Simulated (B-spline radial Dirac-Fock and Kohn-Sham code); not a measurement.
## X-ray scattering factor of Tl³⁺

System: thallium as Tl³⁺, configuration [Xe] 4f14 5d9 6p1 (an excited configuration).

These are calculated numbers from an atomic code on a B-spline grid; the model is relativistic Hartree-Fock (Dirac-Fock) wave functions, averaged over the configuration. f₀ is the Fourier transform of the spherical electron density, S the Waller-Hartree incoherent function, and s = sin θ/λ.

| s (Å⁻¹) | f₀ | S |
| --- | --- | --- |
| 0 | 78.000 | 0.000 |
| 0.05 | 77.239 | 0.853 |
| 0.1 | 75.133 | 2.926 |
| 0.15 | 72.098 | 5.415 |
| 0.2 | 68.559 | 7.914 |
| 0.25 | 64.830 | 10.309 |
| 0.3 | 61.115 | 12.588 |
| 0.35 | 57.545 | 14.787 |
| 0.4 | 54.200 | 16.944 |
| 0.45 | 51.119 | 19.070 |
| 0.5 | 48.308 | 21.146 |
| 0.6 | 43.421 | 25.055 |
| 0.7 | 39.309 | 28.521 |
| 0.8 | 35.738 | 31.513 |
| 0.9 | 32.558 | 34.105 |
| 1 | 29.692 | 36.407 |
| 1.1 | 27.116 | 38.510 |
| 1.2 | 24.829 | 40.471 |
| 1.4 | 21.109 | 44.070 |
| 1.6 | 18.421 | 47.324 |
| 1.8 | 16.521 | 50.278 |
| 2 | 15.129 | 52.932 |
| 2.5 | 12.546 | 58.202 |
| 3 | 10.266 | 61.842 |
| 3.5 | 8.284 | 64.476 |
| 4 | 6.803 | 66.516 |
| 5 | 5.173 | 69.513 |
| 6 | 4.375 | 71.586 |

f₀ starts at the number of electrons, 78, and has fallen to half at s ≈ 0.71 Å⁻¹. The sum of ⟨r²⟩ over the electrons is 42.23 bohr².
